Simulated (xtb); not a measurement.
xtb input (GFN-FF):

```bash
xtb mol.xyz --gfnff --opt tight --chrg 0 --uhf 0
```
mol.xyz:
```
3

Al    -0.00000000    -0.00000000    -1.71036253
O      0.00000000     0.00000000     0.00000000
Al     0.00000000     0.00000000     1.71036253
```

End of the output:

```
         :::::::::::::::::::::::::::::::::::::::::::::::::::::
         ::                     SUMMARY                     ::
         :::::::::::::::::::::::::::::::::::::::::::::::::::::
         :: total energy              -0.266617583723 Eh    ::
         :: gradient norm              0.000001205290 Eh/a0 ::
         ::.................................................::
         :: bond energy               -0.222459599448 Eh    ::
         :: angle energy               0.000000000000 Eh    ::
         :: torsion energy             0.000000000000 Eh    ::
         :: repulsion energy           0.010878496107 Eh    ::
         :: electrostat energy        -0.053568274092 Eh    ::
         :: dispersion energy         -0.001468206290 Eh    ::
         :: HB energy                  0.000000000000 Eh    ::
         :: XB energy                  0.000000000000 Eh    ::
         :: bonded atm energy          0.000000000000 Eh    ::
         :: external energy            0.000000000000 Eh    ::
         :: add. restraining           0.000000000000 Eh    ::
         :: total charge               0.000000000000 e     ::
         :::::::::::::::::::::::::::::::::::::::::::::::::::::

           -------------------------------------------------
          |                Property Printout                |
           -------------------------------------------------

molecular dipole:
                 x           y           z       tot (Debye)
 q only:        0.000       0.000       0.000       0.000
           -------------------------------------------------
          |                Geometry Summary                 |
           -------------------------------------------------

      molecular mass/u    :       69.9624820
   center of mass at/Å    :        0.0000000      -0.0000000      -0.0000000
  moments of inertia/u·Å² :        0.2321547E-33   0.1668996E+03   0.1668996E+03
rotational constants/cm⁻¹ :        0.7261379E+35   0.1010046E+00   0.1010046E+00

 * 2 selected distances

     #   Z          #   Z                                           value/Å
     1  13 Al       2   8 O                                       1.7586497 (max)
     2   8 O        3  13 Al                                      1.7586497 (min)

 * 1 distinct bonds (by element types)

   Z      Z             #   av. dist./Å        max./Å        min./Å
   8 O   13 Al          2     1.7586497     1.7586497     1.7586497

optimized geometry written to: xtbopt.xyz

           -------------------------------------------------
          | TOTAL ENERGY               -0.266617583723 Eh   |
          | GRADIENT NORM               0.000001205290 Eh/α |
           -------------------------------------------------
########################################################################
[WARNING] Runtime exception occurred
-1- gfnff_setup: Could not read topology file.
########################################################################

------------------------------------------------------------------------
------------------------------------------------------------------------
 total:
 SCF:
 ANC optimizer:
Note: The following floating-point exceptions are signalling: IEEE_UNDERFLOW_FLAG IEEE_DENORMAL
normal termination of xtb
```
